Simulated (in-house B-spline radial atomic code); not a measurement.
# Bh⁸⁺: [Rn] 5f13

All numbers are computed (Dirac-Hartree-Fock, average of configuration; Fermi nucleus of rms radius 5.97332 fm) with an all-electron radial atomic-structure program (B-spline basis), not measured.

Screening seen three ways: the hydrogenic charge with the same mean radius, Z_r = [3n² - l(l+1)]/(2<r>), the one with the same energy, Z_e = n√(-2ε), and Slater's rules. Values are occupation-weighted means over j. An effective charge above Z reflects the relativistic contraction of the inner shells.

```tsv
shell	electrons	ε (eV)	<r> (bohr)	Z_r	Z_e	Slater
1s	2	-170350	0.0107	140.23	111.90	106.70
2s	2	-34168	0.04393	136.58	100.23	102.85
2p	6	-27539	0.04292	116.50	89.98	102.85
3s	2	-9216	0.1156	116.73	78.08	95.75
3p	6	-7385.5	0.1223	102.21	69.90	95.75
3d	10	-5756.9	0.1147	91.55	61.71	85.85
4s	2	-2692.6	0.2486	96.53	56.27	79.25
4p	6	-2081.7	0.2716	84.69	49.48	79.25
4d	10	-1475.8	0.284	73.93	41.66	67.85
4f	14	-952.16	0.2721	66.16	33.46	56.45
5s	2	-765.16	0.5002	74.97	37.50	49.35
5p	6	-560.03	0.565	64.60	32.08	49.35
5d	10	-344.44	0.6501	53.07	25.16	35.85
6s	2	-219.62	1.038	52.04	24.11	18.20
6p	6	-158.74	1.229	43.13	20.49	18.20
5f	13	-157.85	0.8	39.37	17.03	24.80
```

The least bound orbital is 6p3/2 at -147.3 eV, and it is also the most diffuse (<r> = 1.292 bohr).

Spin-orbit splittings of the orbital energies (j = l + 1/2 above j = l - 1/2 when positive): 2p 8397 eV, 3p 2024 eV, 3d 363.2 eV, 4p 571.6 eV, 4d 97.16 eV, 4f 27.66 eV, 5p 155.9 eV, 5d 23.28 eV, 6p 34.31 eV, 5f 4.409 eV.

For the 1s electron the small component carries 18.3 % of the norm, the zero-frequency Breit interaction raises the level by 883.2 eV, self-energy by 672.7 eV, and vacuum polarisation lowers it by 215.9 eV.

The density falls to 0.001 bohr⁻³ at 2.618 bohr; Σ<r²> = 32.786 bohr² gives, by the non-relativistic formula and without the paramagnetism of open shells, a Langevin diamagnetic susceptibility of -25.97×10⁻⁶ cm³/mol.

Timing: a run of the calculation behind this took 1.7 s on one thread (processor not recorded).
